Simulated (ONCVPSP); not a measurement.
Scattering properties, ONCV potential for fermium

```
Element                 : fermium
Generator               : ONCVPSP 4.0.1
Type                    : optimised norm-conserving Vanderbilt (ONCV)
Functional              : PBE
Relativity              : fully relativistic
Frozen core             : [Xe] 4f14 5d10
Valence charge          : 22
Reference configuration : 5f11 6s2 6p6 6d1 7s2
Partial waves           : 6s+7s: rc 1.95 bohr, ncon 4, nbas 9, qcut 5.3 1/bohr, 3 projectors, debl 1 Ha; 6p: rc 1.75 bohr, ncon 4, nbas 7, qcut 5.1 1/bohr, 2 projectors, debl 3.8 Ha; 6d: rc 3.15 bohr, ncon 4, nbas 9, qcut 5.1 1/bohr, 1 projector; 5f: rc 0.90 bohr, ncon 5, nbas 9, qcut 12.8 1/bohr, 2 projectors, debl 2.8 Ha
Local potential         : polynomial inside 0.65 bohr (lpopt 5, dvloc0 -1 Ha)
Core correction         : Teter function, fcfact 3.5, rcfact 1.55
```

Open shells are filled in proportion to 2j + 1.

The phase is arctan(r·R′/R) of the radial function R(r), unwrapped; energies in Ha, scanned from -4 to 5 Ha. A pole is an energy at which the radial function vanishes at the test radius. The pseudo phase is shifted by a multiple of π to meet the all-electron one at the reference energy, and phase errors are pseudo minus all-electron; the curves can meet again beyond the range given. Levels narrower than the energy grid can be missing from the lists of poles.

```
channel  radius (bohr)  reference energy (Ha)  poles, all-electron     poles, pseudo  unbroken range about the reference energy with phases within 0.05 rad  phase error 1 Ha above the reference energy (rad)
      s           1.98                  -0.18                -2.01             -2.01                                                        the whole range                                             +0.000
   p3/2           1.77                  -0.91                 0.94              0.94                                                              below 4.6                                             -0.000
   p1/2           1.77                  -1.47                -0.40             -0.40                                                        the whole range                                             -0.000
   d5/2           3.20                  -0.05           0.29, 2.67  0.28, 2.23, 4.34                                                              below 0.8                                             -0.136
   d3/2           3.20                  -0.07           0.21, 2.54  0.21, 2.27, 4.52                                                              below 0.8                                             -0.124
   f7/2           0.91                  -0.32                 none              none                                                        the whole range                                             +0.000
   f5/2           0.91                  -0.39                 none              none                                                        the whole range                                             +0.000
```

Note: ghosts flagged at negative energy: s at -975.2 eV, p3/2 at -664.6 eV, d5/2 at -369.5 eV, p1/2 at -544.1 eV, d3/2 at -357.6 eV; GHOST(+) flagged for s at 80.1 eV, p3/2 at 171.3 eV, p1/2 at 234.1 eV. A true bound ghost makes a file unfit for plane-wave use.

Phases in the s channel:

```json
{"E (Ha)": "-3.98", "all-electron": "1.242", "pseudo": "1.242"}
{"E (Ha)": "-3.74", "all-electron": "1.203", "pseudo": "1.203"}
{"E (Ha)": "-3.50", "all-electron": "1.142", "pseudo": "1.142"}
{"E (Ha)": "-3.26", "all-electron": "1.037", "pseudo": "1.037"}
{"E (Ha)": "-3.02", "all-electron": "0.804", "pseudo": "0.804"}
{"E (Ha)": "-2.78", "all-electron": "0.087", "pseudo": "0.087"}
{"E (Ha)": "-2.54", "all-electron": "-1.001", "pseudo": "-1.001"}
{"E (Ha)": "-2.30", "all-electron": "-1.395", "pseudo": "-1.395"}
{"E (Ha)": "-2.06", "all-electron": "-1.549", "pseudo": "-1.549"}
{"E (Ha)": "-1.82", "all-electron": "-1.635", "pseudo": "-1.635"}
{"E (Ha)": "-1.58", "all-electron": "-1.694", "pseudo": "-1.694"}
{"E (Ha)": "-1.34", "all-electron": "-1.743", "pseudo": "-1.743"}
{"E (Ha)": "-1.10", "all-electron": "-1.789", "pseudo": "-1.789"}
{"E (Ha)": "-0.86", "all-electron": "-1.835", "pseudo": "-1.835"}
{"E (Ha)": "-0.62", "all-electron": "-1.887", "pseudo": "-1.887"}
{"E (Ha)": "-0.38", "all-electron": "-1.949", "pseudo": "-1.949"}
{"E (Ha)": "-0.14", "all-electron": "-2.030", "pseudo": "-2.030"}
{"E (Ha)": "0.10", "all-electron": "-2.140", "pseudo": "-2.140"}
{"E (Ha)": "0.34", "all-electron": "-2.304", "pseudo": "-2.304"}
{"E (Ha)": "0.58", "all-electron": "-2.558", "pseudo": "-2.558"}
{"E (Ha)": "0.82", "all-electron": "-2.945", "pseudo": "-2.945"}
{"E (Ha)": "1.06", "all-electron": "-3.413", "pseudo": "-3.413"}
{"E (Ha)": "1.30", "all-electron": "-3.805", "pseudo": "-3.805"}
{"E (Ha)": "1.54", "all-electron": "-4.064", "pseudo": "-4.064"}
{"E (Ha)": "1.78", "all-electron": "-4.228", "pseudo": "-4.228"}
{"E (Ha)": "2.02", "all-electron": "-4.337", "pseudo": "-4.338"}
{"E (Ha)": "2.26", "all-electron": "-4.414", "pseudo": "-4.414"}
{"E (Ha)": "2.50", "all-electron": "-4.471", "pseudo": "-4.471"}
{"E (Ha)": "2.74", "all-electron": "-4.514", "pseudo": "-4.515"}
{"E (Ha)": "2.98", "all-electron": "-4.549", "pseudo": "-4.545"}
{"E (Ha)": "3.22", "all-electron": "-4.578", "pseudo": "-4.577"}
{"E (Ha)": "3.46", "all-electron": "-4.602", "pseudo": "-4.601"}
{"E (Ha)": "3.70", "all-electron": "-4.623", "pseudo": "-4.622"}
{"E (Ha)": "3.94", "all-electron": "-4.641", "pseudo": "-4.641"}
{"E (Ha)": "4.18", "all-electron": "-4.657", "pseudo": "-4.657"}
{"E (Ha)": "4.42", "all-electron": "-4.672", "pseudo": "-4.672"}
{"E (Ha)": "4.66", "all-electron": "-4.686", "pseudo": "-4.685"}
{"E (Ha)": "4.90", "all-electron": "-4.699", "pseudo": "-4.698"}
```

Cost: the ONCVPSP run behind this took 9.5 s of wall time on one thread (processor not recorded).
